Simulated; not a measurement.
The numbers below are computed, except where a source is named.
Mt, 109 electrons, occupied as [Rn] 5f14 6d7 7d2 (a chosen configuration; the ground configuration is not known).

Code: a radial shooting solver on a logarithmic mesh with Libxc functionals. Model: scalar-relativistic Kohn-Sham, BLYP, spin-polarised, spherical densities, finite nucleus; open shells are filled with parallel spins first (spin-orbit coupling, left out, can overturn this in heavy ions); Fermi nuclear charge, rms radius 6.02 fm (estimated from 0.836 A^(1/3) + 0.57 fm).

Energy parts (hartree):
| part | energy |
|---|---|
| total | -43590.0913 |
| kinetic | 56380.0801 |
| electron-nucleus | -114957.6383 |
| Hartree | 15636.3539 |
| exchange-correlation | -648.8870 |

Orbitals (lengths in bohr, moments of r in powers of bohr):
orbital  occ.  eigenvalue (hartree)      <r>
1s down     1             -6559.470  0.01033
1s up       1             -6559.470  0.01033
2s up       1             -1317.659  0.04335
2s down     1             -1317.656  0.04335
2p up       3             -1009.376  0.04306
2p down     3             -1009.373  0.04306
3s up       1             -350.4839   0.1129
3s down     1             -350.4827   0.1129
3p up       3             -267.8784   0.1216
3p down     3             -267.8771   0.1216
3d up       5             -214.6883   0.1120
3d down     5             -214.6859   0.1120
4s up       1             -98.57045   0.2410
4s down     1             -98.56761   0.2410
4p up       3             -71.80749   0.2683
4p down     3             -71.80498   0.2683
4d up       5             -51.55371   0.2770
4d down     5             -51.55071   0.2770
4f up       7             -32.31325   0.2639
4f down     7             -32.31038   0.2639
5s up       1             -24.93063   0.4785
5s down     1             -24.92375   0.4785
5p up       3             -16.10053   0.5508
5p down     3             -16.09450   0.5508
5d up       5              -8.83509   0.6251
5d down     5              -8.82921   0.6249
6s up       1              -4.46828    1.001
6s down     1              -4.44166   0.9974
6p up       3              -2.22332    1.260
5f up       7              -2.17901   0.7768
6p down     3              -2.17391    1.254
5f down     7              -2.16645   0.7739
6d up       5              -0.56170    1.854
6d down     2              -0.50145    1.880
7d up       2              -0.04166    7.275

The highest occupied level is 7d up at -1.134 eV. Summed over all electrons, <r^2> = 181.0 bohr^2, which gives a Langevin (diamagnetic) susceptibility term of -143 x 10^-6 cm^3/mol.

The run behind this took 0.5 s (wall time) on one thread (processor not recorded).
